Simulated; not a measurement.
Results of a calculation; reference values are marked as such.
All-electron atom: the gallium ion Ga+ in [Ar] 3d10 4f2 (not the ground configuration).

Level of theory: scalar-relativistic Kohn-Sham, r2SCAN, spin-unpolarised, spherical densities, finite nucleus; meta-GGA in the generalised Kohn-Sham scheme; Fermi nuclear charge, rms radius 3.9973 fm (a radial shooting solver on a logarithmic mesh with Libxc functionals).

Energy parts (hartree):
total: -1942.56699
kinetic: 1975.67462
electron-nucleus: -4656.19590
Hartree: 813.14934
exchange-correlation: -75.19505

Orbitals (lengths in bohr, moments of r in powers of bohr; <r^-3> diverges for s and p1/2; r(max) is where P^2 peaks):
orbital  occ.  eigenvalue (hartree)   r(max)    <r^-3>
1s          2             -377.9601  0.03179         -
2s          2             -47.71066   0.1822         -
2p          6             -41.57904   0.1465     891.4
3s          2              -6.52049   0.5642         -
3p          6              -4.64720   0.5674     117.1
3d         10              -1.61581   0.5361     11.90
4f          2              -0.10954    6.111  0.007509

The highest occupied level is 4f at -2.981 eV. The electron density at the nucleus is 2.851e+04 e/bohr^3 (large components only).

Cost: the run behind this took 0.09 s of wall time on one thread (processor not recorded).
